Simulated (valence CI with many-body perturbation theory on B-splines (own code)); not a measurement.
# E1 transitions of Rf22+

Level of theory: relativistic CI+MBPT: four valence electrons over a frozen Dirac-Fock core [Xe] 4f14 5d10, a basis of 8 s, 8 p, 9 d, 9 f, 6 g, 3 h, 2 i functions for each j, with the one-electron correlation potential Σ1 (screened to all orders), the two-electron term Σ2, the three-electron term Σ3, Breit, model QED; selected single and double excitations, second order for the rest (own B-spline code, finite nucleus).

No measured levels were compared; by estimate terms of the open shell hold to a few per cent of their energy, and close levels can change places; configurations with another count of f electrons can be misplaced by thousands of cm⁻¹. Core correlation moves these levels by up to 15000 cm⁻¹, and in measured spectra 5 to 20 % of such shifts remained as error; rates that hang on mixing are uncertain with them. The start configuration was taken from a lighter ion of the sequence.

Lines 1 to 50 of 206 in falling wavelength, among levels below 200210 cm⁻¹, chosen from the strongest by gf and those to the six lowest levels. Wavelengths and rates use the calculated energies, so an error of 2000 cm⁻¹ moves a line at 478.8 nm by 9.6 % and its rate by three times that or more. Electric multipoles are in the length gauge, E1 and E2 with the static RPA response of the core. Weak lines are less certain than strong ones. Lines between different terms over intervals too small for the method are left out, as are lines whose strength nearly cancels. The highest levels of a list are the least certain.

Levels are named by their leading jj configuration (3d3/2^4 stands for four electrons in 3d with j = 3/2), which in mixed levels can hold well under half, so a name can repeat and another be missing. Letters in brackets count levels of one name in rising energy.

```tsv
λ vac (nm)	Upper	Lower	A (s⁻¹)	log gf	Branch %
478.8	(5f5/2 6s^2 6p1/2) J=3	(5f5/2^2 5f7/2 6s) J=4 [d]	1.03e+03	-4.61	1.0
344.7	(5f5/2^2 5f7/2 6s) J=1 [c]	(5f7/2^2 6s^2) J=0	5.89e+03	-4.50	0.2
271.1	(5f5/2^2 5f7/2 6s) J=2 [a]	(5f7/2^2 6s^2) J=2	2.32e+03	-4.89	0.6
232.2	(5f5/2 6s^2 6p1/2) J=3	(5f5/2^2 5f7/2 6s) J=3 [b]	5.98e+03	-4.47	6.1
227.1	(5f5/2 6s^2 6p1/2) J=3	(5f5/2^2 5f7/2 6s) J=4 [c]	3.06e+03	-4.78	3.1
221.6	(5f5/2^3 6s) J=4	(5f5/2 5f7/2 6s^2) J=3	2.42e+02	-5.79	0.3
220.8	(5f5/2^3 6s) J=4	(5f5/2 5f7/2 6s^2) J=4	3.29e+03	-4.66	4.2
217.1	(5f5/2^3 6s) J=2 [a]	(5f5/2 5f7/2 6s^2) J=1	1.81e+04	-4.19	2.4
209.8	(5f5/2 6s^2 6p1/2) J=3	(5f5/2^2 5f7/2 6s) J=4 [b]	4.59e+03	-4.67	4.7
208.4	(5f5/2 5f7/2^2 6s) J=1 [a]	(5f7/2^2 6s^2) J=0	6.59e+03	-4.89	0.4
203.0	(5f5/2^2 5f7/2 6s) J=2 [b]	(5f7/2^2 6s^2) J=2	1.12e+04	-4.46	1.0
190.9	(5f5/2^3 6s) J=4	(5f5/2 5f7/2 6s^2) J=5	4.66e+00	-7.64	0.0
182.5	(5f5/2^3 6s) J=2 [a]	(5f5/2 5f7/2 6s^2) J=2	2.34e+04	-4.23	3.1
180.9	(5f5/2^3 6s) J=5	(5f5/2 5f7/2 6s^2) J=4	2.54e+04	-3.86	32.5
180.8	(5f5/2^2 5f7/2 6s) J=7 [a]	(5f7/2^2 6s^2) J=6	1.54e+04	-3.95	58.0
177.9	(5f5/2^2 5f7/2 6s) J=3 [c]	(5f7/2^2 6s^2) J=2	2.76e+04	-4.04	4.2
174.5	(5f5/2 5f7/2^2 6s) J=1 [b]	(5f7/2^2 6s^2) J=0	5.95e+04	-4.09	2.9
173.3	(5f5/2^2 5f7/2 6s) J=3 [a]	(5f7/2^2 6s^2) J=4	4.54e+03	-4.84	1.8
168.7	(5f5/2 6s^2 6p1/2) J=3	(5f5/2^2 5f7/2 6s) J=4 [a]	1.09e+04	-4.49	11.1
167.6	(5f5/2^2 5f7/2 6s) J=2 [c]	(5f7/2^2 6s^2) J=2	1.35e+04	-4.55	1.8
166.6	(5f5/2^2 5f7/2 6s) J=5 [b]	(5f7/2^2 6s^2) J=4	3.68e+04	-3.77	13.2
160.3	(5f5/2^3 6s) J=5	(5f5/2 5f7/2 6s^2) J=5	1.81e+04	-4.11	23.2
154.4	(5f5/2^2 5f7/2 6s) J=6 [b]	(5f7/2^2 6s^2) J=6	3.04e+04	-3.85	19.0
153.5	(5f5/2^3 6s) J=1	(5f5/2^2 6s^2) J=0	1.16e+04	-4.91	1.2
152.1	(5f5/2^2 5f7/2 6s) J=6 [a]	(5f5/2 5f7/2 6s^2) J=6	9.26e+03	-4.38	29.7
151.3	(5f5/2^2 5f7/2 6s) J=3 [d]	(5f7/2^2 6s^2) J=2	2.70e+04	-4.19	3.8
149.8	(5f5/2^2 5f7/2 6s) J=4 [b]	(5f7/2^2 6s^2) J=4	1.10e+04	-4.48	2.7
146.5	(5f5/2^2 5f7/2 6s) J=2 [a]	(5f5/2 5f7/2 6s^2) J=1	6.48e+04	-3.98	17.2
146.1	(5f5/2^3 6s) J=3	(5f5/2 5f7/2 6s^2) J=2	4.50e+04	-4.00	16.6
142.1	(5f5/2^2 5f7/2 6s) J=4 [c]	(5f7/2^2 6s^2) J=4	9.19e+03	-4.60	3.8
141.5	(5f5/2^2 5f7/2 6s) J=5 [a]	(5f5/2 5f7/2 6s^2) J=6	7.13e+03	-4.63	4.3
137.3	(5f5/2^3 6s) J=2 [a]	(5f5/2 5f7/2 6s^2) J=3	3.04e+04	-4.37	4.0
130.2	(5f5/2^2 5f7/2 6s) J=7 [b]	(5f7/2^2 6s^2) J=6	1.19e+04	-4.34	31.4
129.9	(5f5/2^2 5f7/2 6s) J=2 [a]	(5f5/2 5f7/2 6s^2) J=2	1.63e+05	-3.69	43.2
129.2	(5f5/2^2 5f7/2 6s) J=6 [c]	(5f7/2^2 6s^2) J=6	1.03e+04	-4.48	0.8
126.4	(5f5/2^2 5f7/2 6s) J=1 [a]	(5f5/2 5f7/2 6s^2) J=1	1.45e+05	-3.98	12.2
126.2	(5f5/2^2 5f7/2 6s) J=5 [c]	(5f7/2^2 6s^2) J=4	5.67e+03	-4.83	0.5
124.0	(5f5/2^2 5f7/2 6s) J=2 [b]	(5f5/2 5f7/2 6s^2) J=1	1.07e+05	-3.91	9.6
123.5	(5f5/2^3 6s) J=2 [b]	(5f5/2 5f7/2 6s^2) J=3	1.19e+04	-4.87	66.4
121.7	(5f5/2^2 5f7/2 6s) J=7 [a]	(5f5/2 5f7/2 6s^2) J=6	1.10e+04	-4.44	41.2
120.9	(5f5/2 5f7/2^2 6s) J=3 [a]	(5f7/2^2 6s^2) J=2	1.42e+05	-3.66	11.0
120.6	(5f5/2 5f7/2^2 6s) J=2 [a]	(5f7/2^2 6s^2) J=2	1.17e+04	-4.89	0.7
117.7	(5f5/2 5f7/2^2 6s) J=7 [a]	(5f7/2^2 6s^2) J=6	3.45e+05	-2.97	82.1
117.6	(5f5/2^2 5f7/2 6s) J=5 [a]	(5f5/2 5f7/2 6s^2) J=4	1.48e+05	-3.47	90.5
117.2	(5f5/2^2 5f7/2 6s) J=5 [d]	(5f7/2^2 6s^2) J=6	1.40e+05	-3.50	12.4
116.6	(5f5/2^2 5f7/2 6s) J=3 [d]	(5f7/2^2 6s^2) J=4	2.36e+04	-4.47	3.3
115.6	(5f5/2^3 6s) J=3	(5f5/2 5f7/2 6s^2) J=3	3.00e+03	-5.38	1.1
115.4	(5f5/2^3 6s) J=3	(5f5/2 5f7/2 6s^2) J=4	5.55e+02	-6.11	0.2
115.1	(5f5/2^2 5f7/2 6s) J=0	(5f5/2 5f7/2 6s^2) J=1	6.65e+04	-4.88	99.4
114.6	(5f5/2^2 5f7/2 6s) J=6 [a]	(5f5/2 5f7/2 6s^2) J=5	2.10e+04	-4.27	67.2
```

The run behind this took 7.4 min on one thread of Arm Neoverse V1. The host was shared, so the time is rough.
